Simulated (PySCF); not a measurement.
Molecule: SMILES [CH3][GeH]([CH3])[CH3], C3H10Ge.

Mapped SMILES: `[CH3:1][GeH:2]([CH3:3])[CH3:4]`. Hydrogens are named by the atom that carries them.

Geometry PBE0-D3(BJ)/def2-SVP throughout; GIAO in PySCF, gas phase, one conformer, non-relativistic; equivalent atoms averaged; functional PBE0.

For orientation, def2-TZVP gives these shifts δ (against TMS, GeMe4 at the same level): C1/C3/C4 -2.9, Ge2 -55.7, H(Ge2) 4.41, H(C1)/H(C3)/H(C4) 0.06 ppm.

A run gave: C1/C3/C4 -0.8, Ge2 -42.0, H(Ge2) 4.40, H(C1)/H(C3)/H(C4) 0.15 ppm (shifts δ (against TMS, GeMe4 at the same level)).

Q: Which basis set was used in that run?
A. cc-pVTZ
B. 6-31G
C. def2-SVP
D. cc-pVDZ

A: B. Ge2 tells them apart best: 6-31G gives -42.0, cc-pVDZ gives -52.9, def2-SVP gives -56.5, cc-pVTZ gives -54.9 ppm.

Run times: 5 timed runs behind this (inputs of 14 atoms) took 7.4 to 33 s of wall time each (median 13 s), on one thread of Arm Neoverse V1 (where recorded). Some hosts were shared with other jobs, which can slow a run.
